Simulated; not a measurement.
Reactions of H₇NOSi₂ (`N[SiH](O)[SiH3]`).

Gas-phase electronic energies from the program, PBE0-D4/def2-TZVP geometries. CCSD(T)/CBS is the MP2 limit (def2-TZVPP, def2-QZVPP) plus CCSD(T) − MP2 in def2-TZVPP, frozen cores. This one scheme is used for every species. Functionals use def2-TZVPP. Elements past krypton have def2 core potentials. For Br, In, Sn outer-core shells are correlated without core-valence functions, which leaves a few kJ/mol of doubt a bond. Scalar relativity is left out up to krypton. One conformer a species, not always the lowest.

```
                                                                                    reaction  PBE0-D4 (kcal/mol)  CCSD(T)/CBS(def2) (kcal/mol)
                                              `N[SiH](O)[SiH3]` + HBr → `N[SiH](O)Br` + SiH₄               -26.5                         -28.8
                        `N[SiH](O)[SiH3]` + `N=[CH][SnH3]` → `N[SiH]([SiH3])[SnH3]` + `N=CO`                 6.1                          12.5
`N[SiH](O)[SiH3]` + `[F][In]([SH])[O][SiH3]` → `N[SiH](O)[SiH2][SiH3]` + `[OH][In]([F])[SH]`                16.7                          21.6
                                          `N[SiH](O)[SiH3]` + HBr → `N[SiH]([SiH3])Br` + H₂O                -3.7                          -2.9
                             `N[SiH](O)[SiH3]` + `CCC(O)Cl` → `C[SiH2][SiH](N)O` + `CC(O)Cl`                -9.0                          -8.5
                                           `N[SiH](O)[SiH3]` + H–F → `O[SiH](F)[SiH3]` + NH₃               -19.5                         -20.3
                                        `N[SiH](O)[SiH3]` + CH₃SH → `CS[SiH](N)[SiH3]` + H₂O                 5.6                           7.1
                          `N[SiH](O)[SiH3]` + `N[SiH](N)F` → `N[Si@H](O)N[Si@@H](N)F` + SiH₄               -20.9                         -23.4
                     `N[SiH](O)[SiH3]` + `C=[CH][AlH2]` → `N[SiH2][SiH3]` + `C=[C](O)[AlH2]`                37.2                          41.2
                                         `N[SiH](O)[SiH3]` + `BO` → `BO[SiH](N)[SiH3]` + H₂O                 0.8                          -0.1
```

Largest T1 diagnostic: 0.016, for `[OH][In]([F])[SH]`.

Wall times of runs on species here (2 to 15 atoms): PBE0-D4/def2-TZVPP single point (27 runs), 0.15 to 7.5 s each on 2 to 4 threads, plus one NVIDIA H100 GPU for 3 of the runs; MP2/def2-QZVPP single point (17 runs), 4.6 to 41 s each on 2 to 4 threads, plus one NVIDIA H100 GPU for 3 of the runs; PBE0-D4/def2-TZVP relaxation (27 runs), 0.76 s to 7.6 min each on 2 to 4 threads, plus one NVIDIA H100 GPU for 3 of the runs; PBE0-D4/def2-TZVP vibrational analysis (20 runs), 0.8 s to 5 min each on 2 to 4 threads. They ran on various AMD EPYC, Arm Neoverse and Intel Xeon processors (where recorded). Some hosts and some GPUs were shared with other jobs. The program was a development build.
